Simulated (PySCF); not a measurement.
CH2NO, charge -1, singlet, geometry from GFN2-xTB (a state made from the parent by changing its charge); PySCF with R2SCAN/3-21G.

Input for PySCF:
```python
from pyscf import gto, scf, dft

mol = gto.Mole()
mol.atom = '''
    N     0.894618   -0.770007   -0.053852
    C    -0.274141   -0.220657    0.049682
    O    -0.643587    0.970864    0.008445
    H     1.606458   -0.039875   -0.194280
    H    -1.075245   -1.013047    0.205591
'''
mol.basis = '3-21g'
mol.charge = -1
mol.spin = 0
mol.verbose = 4
mol.build()

mf = dft.RKS(mol)
mf.xc = 'r2scan'
mf.DIIS = scf.EDIIS
mf.kernel()
mf.analyze()
```

It wrote (shortened):

```
PySCF version 2.14.0

[INPUT] verbose = 4
[INPUT] num. atoms = 5
[INPUT] num. electrons = 24
[INPUT] charge = -1
[INPUT] spin (= nelec alpha-beta = 2S) = 0
[INPUT] symmetry False subgroup None
[INPUT] Mole.unit = angstrom
[INPUT] Symbol           X                Y                Z      unit          X                Y                Z       unit  Magmom
[...]
nuclear repulsion = 64.1336816274904
number of shells = 19
number of NR pGTOs = 51
number of NR cGTOs = 31
basis = 3-21g
ecp = {}

******** <class 'pyscf.dft.rks.RKS'> ********
method = RKS
initial guess = minao
damping factor = 0
level_shift factor = 0
DIIS = <class 'pyscf.scf.diis.EDIIS'>
diis_start_cycle = 1
diis_space = 8
diis_damp = 0
SCF conv_tol = 1e-09
SCF conv_tol_grad = None
SCF max_cycles = 50
direct_scf = True
direct_scf_tol = 1e-13
XC library pyscf.dft.libxc version 7.1.2
    S. Lehtola, C. Steigemann, M. J. T. Oliveira, and M. A. L. Marques,  SoftwareX 7, 1–5 (2018)
XC functionals = r2scan
    J. W. Furness, A. D. Kaplan, J. Ning, J. P. Perdew, and J. Sun,  J. Phys. Chem. Lett. 11, 8208–8215 (2020)
    J. W. Furness, A. D. Kaplan, J. Ning, J. P. Perdew, and J. Sun,  J. Phys. Chem. Lett. 11, 9248–9248 (2020)
    J. W. Furness, A. D. Kaplan, J. Ning, J. P. Perdew, and J. Sun,  J. Phys. Chem. Lett. 11, 8208–8215 (2020)
    J. W. Furness, A. D. Kaplan, J. Ning, J. P. Perdew, and J. Sun,  J. Phys. Chem. Lett. 11, 9248–9248 (2020)
radial grids:
    Treutler-Ahlrichs [JCP 102, 346 (1995); DOI:10.1063/1.469408] (M4) radial grids

becke partition: Becke, JCP 88, 2547 (1988); DOI:10.1063/1.454033
pruning grids: <function nwchem_prune>
grids dens level: 3
symmetrized grids: False
atomic radii adjust function: <function treutler_atomic_radii_adjust>
small_rho_cutoff = 0
Set gradient conv threshold to 3.16228e-05
Initial guess from minao.
tot grids = 61720
init E= -168.443670738494
[...]
cycle= 1 E= -168.077226048707  delta_E= 0.366  |g|= 0.887  |ddm|= 2.36
[...]
cycle= 2 E= -167.472447198849  delta_E= 0.605  |g|=  1.9  |ddm|= 3.48
[...]
cycle= 3 E= -168.009990508776  delta_E= -0.538  |g|= 0.99  |ddm|= 3.41
[...]
cycle= 4 E= -168.110236085274  delta_E= -0.1  |g|= 0.777  |ddm|= 0.875
[...]
cycle= 5 E= -168.110236079247  delta_E= 6.03e-09  |g|= 0.777  |ddm|= 2.69e-08
[...]
cycle= 6 E= -168.110236101112  delta_E= -2.19e-08  |g|= 0.777  |ddm|= 5.94e-08
[...]
cycle= 7 E= -168.11023609141  delta_E= 9.7e-09  |g|= 0.777  |ddm|= 2.91e-08
[...]
cycle= 8 E= -168.110236086895  delta_E= 4.52e-09  |g|= 0.777  |ddm|= 1.95e-08
[...]
cycle= 9 E= -168.110236107098  delta_E= -2.02e-08  |g|= 0.777  |ddm|= 6.2e-08
[...]
cycle= 10 E= -168.092933991219  delta_E= 0.0173  |g|= 0.833  |ddm|= 0.0714
[...]
cycle= 11 E= -167.151128307128  delta_E= 0.942  |g|=  2.2  |ddm|= 3.45
[...]
cycle= 12 E= -167.619486715789  delta_E= -0.468  |g|=  1.6  |ddm|=  4.1
[...]
cycle= 13 E= -167.969557912464  delta_E= -0.35  |g|=  1.1  |ddm|= 1.76
[...]
cycle= 14 E= -167.996808369829  delta_E= -0.0273  |g|= 1.05  |ddm|= 0.0483
[...]
cycle= 15 E= -167.99680836928  delta_E= 5.49e-10  |g|= 1.05  |ddm|= 1.36e-09
[...]
cycle= 16 E= -167.996808367069  delta_E= 2.21e-09  |g|= 1.05  |ddm|= 4.39e-09
[...]
cycle= 17 E= -167.996808362834  delta_E= 4.24e-09  |g|= 1.05  |ddm|= 6.86e-08
[...]
cycle= 18 E= -167.996808369475  delta_E= -6.64e-09  |g|= 1.05  |ddm|= 7.38e-08
[...]
cycle= 19 E= -167.996808369409  delta_E= 6.54e-11  |g|= 1.05  |ddm|= 3.56e-08
[...]
cycle= 20 E= -166.245659368104  delta_E= 1.75  |g|= 2.85  |ddm|=    5
[...]
cycle= 21 E= -166.884911229864  delta_E= -0.639  |g|= 2.33  |ddm|= 6.03
[...]
cycle= 22 E= -167.697356358323  delta_E= -0.812  |g|= 1.54  |ddm|= 2.96
[...]
cycle= 23 E= -167.837701187814  delta_E= -0.14  |g|= 1.33  |ddm|= 0.179
[...]
cycle= 24 E= -167.837701187491  delta_E= 3.23e-10  |g|= 1.33  |ddm|= 1.38e-09
[...]
cycle= 25 E= -167.837701185286  delta_E= 2.21e-09  |g|= 1.33  |ddm|= 4.36e-09
[...]
cycle= 26 E= -167.837701192887  delta_E= -7.6e-09  |g|= 1.33  |ddm|= 3.55e-08
[...]
cycle= 27 E= -167.837701187382  delta_E= 5.51e-09  |g|= 1.33  |ddm|= 3.11e-08
[...]
cycle= 28 E= -167.837701187801  delta_E= -4.19e-10  |g|= 1.33  |ddm|= 9.67e-10
[...]
cycle= 29 E= -164.64682615434  delta_E= 3.19  |g|=  3.5  |ddm|= 8.03
[...]
cycle= 30 E= -165.861688942406  delta_E= -1.21  |g|= 3.07  |ddm|= 9.26
[...]
cycle= 31 E= -167.320434896952  delta_E= -1.46  |g|= 1.98  |ddm|= 4.66
[...]
cycle= 32 E= -167.613469163603  delta_E= -0.293  |g|= 1.64  |ddm|= 0.331
[...]
cycle= 33 E= -167.613469168238  delta_E= -4.63e-09  |g|= 1.64  |ddm|= 2.67e-08
[...]
cycle= 34 E= -167.613469171336  delta_E= -3.1e-09  |g|= 1.64  |ddm|= 4.68e-09
[...]
cycle= 35 E= -167.613469199036  delta_E= -2.77e-08  |g|= 1.64  |ddm|= 3.2e-08
[...]
cycle= 36 E= -167.613469170274  delta_E= 2.88e-08  |g|= 1.64  |ddm|= 3.26e-08
[...]
cycle= 37 E= -167.613469172558  delta_E= -2.28e-09  |g|= 1.64  |ddm|= 3.13e-09
[...]
cycle= 38 E= -159.833827551333  delta_E= 7.78  |g|= 4.33  |ddm|= 12.5
[...]
cycle= 39 E= -162.356189292639  delta_E= -2.52  |g|= 4.37  |ddm|= 14.7
[...]
cycle= 40 E= -166.708415013546  delta_E= -4.35  |g|= 2.58  |ddm|= 8.69
[...]
cycle= 41 E= -166.70841501312  delta_E= 4.26e-10  |g|= 2.58  |ddm|= 1.4e-08
[...]
cycle= 42 E= -166.708415013434  delta_E= -3.13e-10  |g|= 2.58  |ddm|= 1.03e-08
[...]
cycle= 43 E= -166.708415013401  delta_E= 3.33e-11  |g|= 2.58  |ddm|= 1.1e-09
[...]
cycle= 44 E= -166.708415013411  delta_E= -1.05e-11  |g|= 2.58  |ddm|= 3.45e-10
[...]
cycle= 45 E= -166.708415013311  delta_E= 1e-10  |g|= 2.58  |ddm|= 3.29e-09
[...]
cycle= 46 E= -166.708415013424  delta_E= -1.13e-10  |g|= 2.58  |ddm|= 3.73e-09
[...]
cycle= 47 E= -157.43923263881  delta_E= 9.27  |g|= 4.12  |ddm|= 14.8
[...]
cycle= 48 E= -161.071283053186  delta_E= -3.63  |g|= 4.59  |ddm|= 16.4
[...]
cycle= 49 E= -166.533135896084  delta_E= -5.46  |g|= 2.74  |ddm|= 8.95
[...]
cycle= 50 E= -166.5331358965  delta_E= -4.16e-10  |g|= 2.74  |ddm|= 1.91e-08
SCF not converged.
SCF energy = -166.5331358965
**** SCF Summaries ****
Total Energy =                        -166.533135896499658
Nuclear Repulsion Energy =              64.133681627490432
One-electron Energy =                 -366.679892688215432
Two-electron Energy =                  136.013075164225341
Two-electron Coulomb Energy =          158.850838014341377
DFT Exchange-Correlation Energy =      -22.837762850116036
HOMO-LUMO gap [eV] =                     4.142937493061281
**** MO energy ****
[...]
 ** Mulliken pop on meta-lowdin orthogonal AOs  **
 ** Mulliken pop  **
[...]
 ** Mulliken atomic charges  **
charge of    0N =     -1.73651
charge of    1C =      2.08841
charge of    2O =     -1.54631
charge of    3H =      0.36225
charge of    4H =     -0.16783

WARN: System has nonzero charge -1; the dipole moment is origin-dependent.
Location of origin: [0. 0. 0.]

Dipole moment(X, Y, Z, Debye): -1.42899, -1.53706,  0.28709
```

The run did not converge; its last values are not results.
